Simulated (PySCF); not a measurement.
**¹⁵N chemical shifts**

PySCF 2.14 calculation with σ from GIAO-PBE0/pcSseg-1 and coordinates at the GFN2-xTB level; no relativistic terms, isolated molecule, one averaged value for each set of equivalent atoms, one conformer.

Shieldings were converted by a linear fit to measured shifts: ¹⁵N (scatter 6.3 ppm rms vs CH3NO2, solution or neat liquid). A few per cent of atoms miss by over 2 rms, more outside the fitted compound classes.

Give the ¹⁵N shifts of `CC(=O)c1ncsn1`, `COc1nccpc1C=O`, `CC(=O)c1cnsn1`, `Cn1ncc(C2CC2)n1`, `C=Cn1nnc(C)c1C`.

Results:


```
                                                   compound                             environment  δ (ppm)
           [CH3:1][C:2](=[O:3])[c:4]1[n:5][cH:6][s:7][n:8]1  N5: pyridine-type nitrogen of an azole    -78.2
           [CH3:1][C:2](=[O:3])[c:4]1[n:5][cH:6][s:7][n:8]1  N8: pyridine-type nitrogen of an azole    -78.7
                                              COc1nccpc1C=O             pyridine-type ring nitrogen   -107.6
           [CH3:1][C:2](=[O:3])[c:4]1[cH:5][n:6][s:7][n:8]1  N8: pyridine-type nitrogen of an azole    -19.8
           [CH3:1][C:2](=[O:3])[c:4]1[cH:5][n:6][s:7][n:8]1  N6: pyridine-type nitrogen of an azole    -21.7
[CH3:1][n:2]1[n:3][cH:4][c:5]([CH:6]2[CH2:7][CH2:8]2)[n:9]1  N3: pyridine-type nitrogen of an azole    -54.5
[CH3:1][n:2]1[n:3][cH:4][c:5]([CH:6]2[CH2:7][CH2:8]2)[n:9]1  N9: pyridine-type nitrogen of an azole    -75.5
[CH3:1][n:2]1[n:3][cH:4][c:5]([CH:6]2[CH2:7][CH2:8]2)[n:9]1          N2: pyrrole-type ring nitrogen   -150.6
  [CH2:1]=[CH:2][n:3]1[n:4][n:5][c:6]([CH3:7])[c:8]1[CH3:9]  N5: pyridine-type nitrogen of an azole    -34.4
  [CH2:1]=[CH:2][n:3]1[n:4][n:5][c:6]([CH3:7])[c:8]1[CH3:9]  N4: pyridine-type nitrogen of an azole    -38.5
  [CH2:1]=[CH:2][n:3]1[n:4][n:5][c:6]([CH3:7])[c:8]1[CH3:9]          N3: pyrrole-type ring nitrogen   -137.3
```

Cost: 5 timed runs behind this (PBE0/pcSseg-1 NMR shielding; inputs of 12 to 18 atoms) took 20 to 75 s of wall time each (median 38 s), on one thread of various Arm Neoverse and Intel Xeon processors (where recorded). Some hosts were shared with other jobs.
